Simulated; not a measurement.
Consider the silylene formation by 1,1-elimination: `F[SiH](F)[SiH2]Cl` → `F[Si]F` + `[SiH3]Cl`.

Calculated with an electronic-structure code (gas phase, PBE0-D4/def2-TZVP geometries, no zero-point term in ΔE). CCSD(T)/CBS is the MP2 limit (def2-TZVPP, def2-QZVPP) plus CCSD(T) − MP2 in def2-TZVPP, frozen cores. This one scheme is used for every species. DFT in def2-TZVPP. One conformer a species, not always the lowest.

| species | r2SCAN0-D4 energy (Eh) |
| --- | --- |
| `F[SiH](F)[SiH2]Cl` | -1240.77960 |
| `F[Si]F` | -489.23145 |
| `[SiH3]Cl` | -751.49233 |

(1) Work out ΔE.

(2) What do rigid-rotor, harmonic-oscillator terms from PBE0-D4/def2-TZVP frequencies (298.15 K, 1 bar) make of the CCSD(T)/CBS value? (Best estimate.)

Largest T1 diagnostic among the species: 0.015.

Results:

(1) ΔE = (-489.23145) + (-751.49233) − (-1240.77960) = 0.05582 Eh = +146.6 kJ/mol. CCSD(T)/CBS gives +124.4 kJ/mol.

(2) The program gave: ΔZPE = -8.0 kJ/mol, ΔH = +117.7 kJ/mol, ΔS = 141 J/(mol·K), ΔG = +75.7 kJ/mol. Modes under 50 cm⁻¹ make the entropy rough.

At CCSD(T), def2-SVP lies −20.0 kJ/mol from the extrapolated value and def2-TZVPP −6.1 kJ/mol. From PBE to PBE0 (25 % exact exchange), in def2-TZVPP and without D4, ΔE moves by +13.2 kJ/mol. The D4 term adds +14.4 kJ/mol with B3LYP and +7.9 kJ/mol with PBE0; it sums over pairs of atoms, weighted by their polarisabilities, and B3LYP, whose exchange is more repulsive, gets the larger term.

B3LYP here is the variant with VWN-RPA as its local correlation; programs differ in this.

Wall times of runs on species here (3 to 8 atoms): CCSD(T)/def2-SVP single point (3 runs), 0.3 to 2.7 s each on 2 to 4 threads; r2SCAN0-D4/def2-TZVPP single point (3 runs), 1.4 to 4.7 s each on 2 to 4 threads; PBE0-D4/def2-TZVP vibrational analysis (3 runs), 4.3 to 93 s each on 2 to 4 threads; CCSD(T)/def2-QZVPP single point (2 runs), 9 to 24 s each on 2 threads. The processor was Arm Neoverse V1 (where recorded). Some hosts were shared with other jobs. The program was a development build.
